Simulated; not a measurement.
Values are calculated unless marked as measured or tabulated.
Neutral gold, configuration [Kr] 4d10 4f14 5s2 5p5 5d10 6s1 7s1 (not the ground configuration). Level of theory: Dirac Kohn-Sham, B86b exchange with PBE correlation, spin-unpolarised, spherical densities, finite nucleus; open shells are shared between the two j in proportion to 2j + 1; Fermi nuclear charge, rms radius 5.4371 fm (a radial shooting solver on a logarithmic mesh with Libxc functionals).

Unscreened Slater integrals over Kohn-Sham orbitals (hartree). Large and small components are both included. Empty in this configuration: 6p1/2.

F0(7s1/2,7s1/2): 0.11378
F0(7s1/2,6s1/2): 0.14305
G0(7s1/2,6s1/2): 0.0054727
F0(7s1/2,5d5/2): 0.14727
G2(7s1/2,5d5/2): 0.0052243
F0(7s1/2,5d3/2): 0.14750
G2(7s1/2,5d3/2): 0.0049500
F0(7s1/2,6p1/2): 0.13959
G1(7s1/2,6p1/2): 0.015066
F0(6s1/2,6s1/2): 0.35156
F0(6s1/2,5d5/2): 0.41590
G2(6s1/2,5d5/2): 0.10201
F0(6s1/2,5d3/2): 0.41918
G2(6s1/2,5d3/2): 0.093509
F0(6s1/2,6p1/2): 0.30013
G1(6s1/2,6p1/2): 0.18858
F0(5d5/2,5d5/2): 0.59275
F2(5d5/2,5d5/2): 0.30398
F4(5d5/2,5d5/2): 0.20026
F0(5d5/2,5d3/2): 0.60420
F2(5d5/2,5d3/2): 0.30999
G2(5d5/2,5d3/2): 0.30954
G4(5d5/2,5d3/2): 0.20416
F0(5d5/2,6p1/2): 0.33398
G3(5d5/2,6p1/2): 0.044786
F0(5d3/2,5d3/2): 0.61638
F2(5d3/2,5d3/2): 0.31700
F0(5d3/2,6p1/2): 0.33564
G1(5d3/2,6p1/2): 0.053535
F0(6p1/2,6p1/2): 0.26679

Cost: the run behind this took 0.27 s of wall time on one thread (processor not recorded).
